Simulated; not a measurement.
Values are calculated unless marked as measured or tabulated.
Bh, configuration [Rn] 5f14 6d5 7s2. Code: a radial shooting solver on a logarithmic mesh with Libxc functionals. Model: scalar-relativistic Kohn-Sham, TASK exchange with Perdew-Wang LDA correlation, spin-polarised, spherical densities, finite nucleus; open shells are filled with parallel spins first (spin-orbit coupling, left out, can overturn this in heavy ions); meta-GGA in the generalised Kohn-Sham scheme; Fermi nuclear charge, rms radius 5.97 fm (estimated from 0.836 A^(1/3) + 0.57 fm).

Unscreened Slater integrals over Kohn-Sham orbitals (eV). They are taken over the spin-up orbitals.

\begin{tabular}{lr}
integral & value \\ \hline
F0(6d,6d) & 11.689 \\
F2(6d,6d) & 6.0691 \\
F4(6d,6d) & 3.9992 \\
F0(6d,7s) & 9.9365 \\
G2(6d,7s) & 3.7828 \\
F0(6d,5f) & 14.901 \\
F2(6d,5f) & 4.1724 \\
F4(6d,5f) & 2.0454 \\
G1(6d,5f) & 1.6219 \\
G3(6d,5f) & 1.3608 \\
G5(6d,5f) & 1.0683 \\
F0(6d,6p) & 13.836 \\
F2(6d,6p) & 6.4357 \\
G1(6d,6p) & 7.0557 \\
G3(6d,6p) & 4.3916 \\
F0(7s,7s) & 8.9939 \\
F0(7s,5f) & 11.515 \\
G3(7s,5f) & 0.53420 \\
F0(7s,6p) & 10.961 \\
G1(7s,6p) & 1.2798 \\
F0(5f,5f) & 29.550 \\
F2(5f,5f) & 14.878 \\
F4(5f,5f) & 9.8367 \\
F6(5f,5f) & 7.2759 \\
F0(5f,6p) & 21.309 \\
F2(5f,6p) & 8.6851 \\
G2(5f,6p) & 4.6350 \\
G4(5f,6p) & 3.5814 \\
F0(6p,6p) & 18.198 \\
F2(6p,6p) & 9.8987 \\
\end{tabular}

Derived for the open shells (J is the average intra-shell exchange parameter used in DFT+U). 6d: Racah B = F2/49 - 5 F4/441 = 0.07852 eV, C = 35 F4/441 = 0.3174 eV, C/B = 4.04, F4/F2 = 0.659, J = (F2 + F4)/14 = 0.7192 eV.

Cost: the calculation behind this needed 0.34 s on one thread (processor not recorded).
